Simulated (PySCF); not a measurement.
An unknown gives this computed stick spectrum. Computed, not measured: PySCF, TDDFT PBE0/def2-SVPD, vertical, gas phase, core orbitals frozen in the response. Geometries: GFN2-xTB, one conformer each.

| state | λ (nm) | f |
| --- | --- | --- |
| S1 | 249.3 | 0.0037 |
| S2 | 195.8 | 0.0047 |
| S3 | 190.2 | 0.052 |
| S4 | 182.7 | 0.0028 |
| S5 | 171.7 | 0.0058 |
| S6 | 170.4 | 0.050 |

Triplets computed (Tamm–Dancoff): 4.13, 4.87 eV.

Orbital energies (eV): HOMO-3 -9.19, HOMO-2 -8.59, HOMO-1 -8.49, HOMO -7.72, LUMO -0.80, LUMO+1 0.51, LUMO+2 0.70.

Question: Which candidate is it? All have the formula C6H6F3N.
A. `C#C[C@@H](/C=N/C)C(F)(F)F`
B. `C/C(=C\C(F)(F)F)CC#N`
C. `FC(F)(F)Cc1ccc[nH]1`

Answer: A. Its S1, at 4.97 eV, is the lowest among the candidates; the nearest of the others has S1 at 5.74 eV. S1 is HOMO→LUMO (96%). Löwdin shares by element: HOMO nitrogen 55%, carbon 22% or more, hydrogen 5% or more (atoms not listed hold the other 19%); LUMO carbon 43% or more, nitrogen 33% (atoms not listed hold the other 24%). At the same level the other candidates give, for their lowest levels:
- `C/C(=C\C(F)(F)F)CC#N`: 179 nm (f 0.376); 171 nm (f 0.012); 170 nm (f 0.006); 164 nm (f 0.053); 157 nm (f 0.013); T1 4.15 eV; HOMO -8.64, LUMO -1.31 eV
- `FC(F)(F)Cc1ccc[nH]1`: 216 nm (f 0.023); 197 nm (f 0.165); 188 nm (f 0.037); 188 nm (f 0.023); 182 nm (f 0.010); T1 4.29 eV; HOMO -6.35, LUMO 0.39 eV

The values belong to the conformer `[CH:1]#[C:2][C@@H:3](/[CH:4]=[N:5]/[CH3:6])[C:7]([F:8])([F:9])[F:10]`: C2–C3–C4–N5 -120°, C2–C3–C7–F8 -59°.

Run times: 3 timed runs behind this (TDDFT PBE0/def2-SVPD; inputs of 16 atoms) took 55 to 71 s of wall time each, on one thread of Arm Neoverse V1 or Arm Neoverse V2. The hosts were shared with other jobs.
